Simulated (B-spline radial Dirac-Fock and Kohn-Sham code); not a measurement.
## Photoemission from Lv at 4910 eV, detector at θ = 54.7°, φ = 0°

System: the Lv atom, configuration 1s2 2s2 2p6 3s2 3p6 3d10 4s2 4p6 4d10 4f14 5s2 5p6 5d10 5f14 6s2 6p6 6d10 7s2 7p4 (predicted ground configuration). Calculated with a radial B-spline solver, using Dirac-Hartree-Slater photoionisation with a Latter tail; cross sections with all multipoles, angular parameters from the dipole term and its interference with E2. Thresholds are orbital energies of the model. For linearly polarised light dσ/dΩ = σ/(4π) [1 + β P₂(cos θ) + (δ + γ cos²θ) sin θ cos φ], with θ from the polarisation vector and φ the angle between the beam and the projection of the electron momentum on the plane normal to the polarisation. The dipole factor is 1 + βP₂ and the non-dipole term is the rest of the bracket. Open shells are filled statistically over j.

```tsv
subshell	threshold (eV)	σ (kb)	β	γ	δ	dipole factor	non-dipole term	dσ/dΩ (kb/sr)
4s	3491.4	5.78	0.47	1.31	0.025	1.000	+0.378	0.635
4p1/2	3244.7	4.23	0.79	1.79	-0.018	1.001	+0.473	0.496
4p3/2	2296.0	27.5	1.04	0.34	-0.001	1.001	+0.093	2.40
4d3/2	1899.3	36.8	0.97	-0.07	0.018	1.001	-0.005	2.92
4d5/2	1751.9	50.7	1.32	-0.06	0.017	1.001	-0.004	4.02
4f5/2	1231.8	33.5	1.09	0.41	0.133	1.001	+0.221	3.26
4f7/2	1187.6	40.5	1.08	0.47	0.135	1.001	+0.237	3.99
5s	953.0	2.20	0.78	1.20	0.001	1.001	+0.329	0.233
5p1/2	838.1	1.90	1.37	1.11	-0.084	1.001	+0.234	0.187
5p3/2	557.7	8.58	1.27	0.17	-0.018	1.001	+0.032	0.705
5d3/2	386.5	9.40	1.19	-0.04	0.026	1.001	+0.010	0.756
5d5/2	347.6	12.7	1.45	0.03	0.020	1.001	+0.024	1.04
5f5/2	142.0	6.41	1.16	0.54	0.125	1.001	+0.249	0.637
5f7/2	133.0	7.70	1.12	0.59	0.127	1.001	+0.265	0.775
6s	198.6	0.617	0.84	1.12	-0.003	1.001	+0.303	0.0641
6p1/2	154.0	0.509	1.46	0.91	-0.078	1.001	+0.185	0.0481
6p3/2	88.55	1.91	1.31	0.14	-0.019	1.001	+0.022	0.156
6d3/2	34.56	1.49	1.23	-0.03	0.029	1.001	+0.015	0.121
6d5/2	28.50	1.91	1.47	0.05	0.021	1.001	+0.031	0.157
7s	24.31	0.107	0.85	1.10	-0.004	1.001	+0.298	0.0110
7p1/2	13.20	0.0455	1.47	0.88	-0.077	1.001	+0.176	0.00427
7p3/2	5.92	0.110	1.32	0.13	-0.019	1.001	+0.021	0.00893
```
